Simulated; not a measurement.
Someone proposes this structure and relaxes it. TiCl3, multiplicity 2.

```xyz
4

Ti    -0.0137    -0.0127     0.0096
Cl     2.0571    -0.2515    -0.4088
Cl    -0.8518    -0.9759     1.6786
Cl    -1.1917     1.2400    -1.2794
```
Charge 0, spin multiplicity 2.

### Question
Where does a relaxation with PBE0/def2-TZVP, unrestricted take it?

### Answer
After 4 energy evaluations the energy has fallen by 3.06 kcal/mol and the intended bonds are there, in a shape that is trigonal planar. The end point (D3h): minimum.

Final distances Ti1–Cl2 2.190 Å, Ti1–Cl3 2.190 Å, Ti1–Cl4 2.190 Å; angles at Ti1 120, 120, 120°.

No other multiplicity that converged ends lower. At the end point <S²> = 0.76. Bonds are judged by distance (1.2 times the sum of covalent radii, 1.32 for bridging hydrogen, 1.5 where pieces are held stiffly; atoms across a flat four-ring of two O, N, S or halogen bridges, and doubly bridged s-block atoms, are not joined).
